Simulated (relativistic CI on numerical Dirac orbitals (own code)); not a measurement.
**Inner-shell lines of Ds¹⁰⁶⁺**

Method of calculation: Dirac-Coulomb-Breit CI, KLI orbitals optimised for each configuration, QED by a radiative potential, unscaled Slater integrals (own radial code, finite nucleus).

Configuration list: 1s2 2s2, 1s 2s2 2p, 1s 2s2 3p, 1s2 2s 2p, 1s 2s 2p2, 1s 2s 2p 3p. Levels of other configurations are missing.

The table holds the strongest lines. The upper levels have an inner-shell vacancy. Auger decay, open to those above the ionisation limit, is not computed, and radiative decays to configurations outside the model are missing too. Absolute energies can be off by a few tenths of a per cent, so close lines can change order. LS names give the leading component, which can be well under half, for lower levels too. Brackets number the levels in order of energy.

| E (eV) | Upper | Lower | A (s⁻¹) | gA (s⁻¹) |
| --- | --- | --- | --- | --- |
| 147283.0 | 1s 2s 2p2 5P_1 [7] | 1s2 2s 2p 3P°_1 [3] | 6.23e+16 | 1.87e+17 |
| 147321.1 | 1s 2s 2p2 5P_1 [7] | 1s2 2s 2p 3P°_0 [2] | 3.14e+16 | 9.42e+16 |
| 147413.6 | 1s 2s 2p2 3D_3 [10] | 1s2 2s 2p 3P°_2 [4] | 6.23e+16 | 4.36e+17 |
| 147437.9 | 1s 2s2 2p 3P°_1 [6] | 1s2 2s2 1S_0 [1] | 6.34e+16 | 1.90e+17 |
| 147463.5 | 1s 2s 2p2 3D_2 [15] | 1s2 2s 2p 1P°_1 [5] | 3.93e+16 | 1.97e+17 |
| 147475.2 | 1s 2s 2p2 5P_2 [11] | 1s2 2s 2p 3P°_2 [4] | 4.82e+16 | 2.41e+17 |
| 147548.1 | 1s 2s 2p2 3D_1 [17] | 1s2 2s 2p 1P°_1 [5] | 3.35e+16 | 1.01e+17 |
| 147575.8 | 1s 2s 2p2 5P_1 [13] | 1s2 2s 2p 3P°_2 [4] | 3.25e+16 | 9.75e+16 |
| 157868.3 | 1s 2s 2p2 5P_2 [11] | 1s2 2s 2p 3P°_1 [3] | 2.18e+16 | 1.09e+17 |
| 157968.9 | 1s 2s 2p2 5P_1 [13] | 1s2 2s 2p 3P°_1 [3] | 6.01e+16 | 1.80e+17 |
| 158020.7 | 1s 2s 2p2 3D_2 [15] | 1s2 2s 2p 3P°_1 [3] | 3.35e+16 | 1.68e+17 |
| 158143.4 | 1s 2s 2p2 3D_1 [17] | 1s2 2s 2p 3P°_0 [2] | 7.17e+16 | 2.15e+17 |
| 158235.2 | 1s 2s 2p2 5P_3 [20] | 1s2 2s 2p 3P°_2 [4] | 2.41e+16 | 1.68e+17 |
| 158328.1 | 1s 2s2 2p 1P°_1 [14] | 1s2 2s2 1S_0 [1] | 9.36e+16 | 2.81e+17 |
| 158370.3 | 1s 2s 2p2 1P_1 [23] | 1s2 2s 2p 1P°_1 [5] | 1.18e+17 | 3.54e+17 |
| 158407.0 | 1s 2s 2p2 3P_2 [21] | 1s2 2s 2p 3P°_2 [4] | 1.08e+17 | 5.40e+17 |
| 158427.6 | 1s 2s 2p2 1D_2 [18] | 1s2 2s 2p 3P°_1 [3] | 3.66e+16 | 1.83e+17 |
| 158476.0 | 1s 2s 2p2 3S_1 [22] | 1s2 2s 2p 3P°_2 [4] | 5.84e+16 | 1.75e+17 |
| 158646.1 | 1s 2s 2p2 3P_2 [24] | 1s2 2s 2p 1P°_1 [5] | 3.23e+16 | 1.61e+17 |
| 158810.3 | 1s 2s 2p2 3P_2 [24] | 1s2 2s 2p 3P°_2 [4] | 1.87e+16 | 9.33e+16 |

The run behind this took 0.27 s (wall time) on one thread (processor not recorded).
